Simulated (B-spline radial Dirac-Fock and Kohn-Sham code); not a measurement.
## Th⁵¹⁺: scattering cross sections and density moments

System: the Th⁵¹⁺ ion in the configuration [Kr] 4d3.

Input of the calculation (task.json; shells as n, l, electrons):

```json
{"items": [{
  "Z": 90,
  "q": 51,
  "cfg": [[1, 0, 2], [2, 0, 2], [2, 1, 6], [3, 0, 2], [3, 1, 6], [3, 2, 10], [4, 0, 2], [4, 1, 6], [4, 2, 3]],
  "A": 232,
  "rrms": 5.7848,
  "do": ["scatter"],
  "s": [0.0, 0.05, 0.1, 0.15, 0.2, 0.25, 0.3, 0.35, 0.4, 0.45, 0.5, 0.6, 0.7, 0.8, 0.9, 1.0, 1.1, 1.2, 1.4, 1.6, 1.8, 2.0, 2.5, 3.0, 3.5, 4.0, 5.0, 6.0],
  "pz": [0, 0.1, 0.2, 0.3, 0.4, 0.5, 0.6, 0.8, 1.0, 1.2, 1.4, 1.6, 1.8, 2.0, 2.5, 3.0, 4.0, 5.0, 7.0, 10.0, 15.0, 20.0, 30.0, 40.0, 60.0, 100.0],
  "hv_scatter": [2000, 5000, 8047.8, 10000, 20000, 100000, 200000, 1000000]
}]}
```

Launch: `python xray_run.py task.json out`

The computed values come from an atomic code on a B-spline grid: Dirac-Fock orbitals of the configuration average with a finite nucleus.

| Property | Result |
| --- | --- |
| Sum of ⟨r⟩ | 6.538 bohr |
| Sum of ⟨r²⟩ | 1.707 bohr² |
| Sum of ⟨1/r⟩ | 658.78 per bohr |
| Langevin diamagnetic susceptibility | -1.35 × 10⁻⁶ cm³/mol |
| Lamb shielding (α²/3)Σ⟨1/r⟩ | 11690 ppm |

Coherent scattering is the Thomson cross section weighted by f₀², without anomalous dispersion; incoherent scattering is Klein-Nishina weighted by S. The Lamb formula is the non-relativistic shielding expression. Electron correlation is left out. A dash stands where the photon energy is too low for the impulse approximation behind that column.

| hν (keV) | coherent (b) | incoherent (b) | incoherent per electron (b) |
| --- | --- | --- | --- |
| 2 | 1003 | – | – |
| 5 | 961.3 | – | – |
| 8.0478 | 890.4 | – | – |
| 10 | 835.8 | – | – |
| 20 | 556.7 | 5.073 | 0.130 |
| 100 | 72.09 | 13.19 | 0.338 |
| 200 | 22.53 | 13.29 | 0.341 |
| 1000 | 1.149 | 8.035 | 0.206 |

Incoherent scattering overtakes coherent scattering between 200 and 1000 keV.
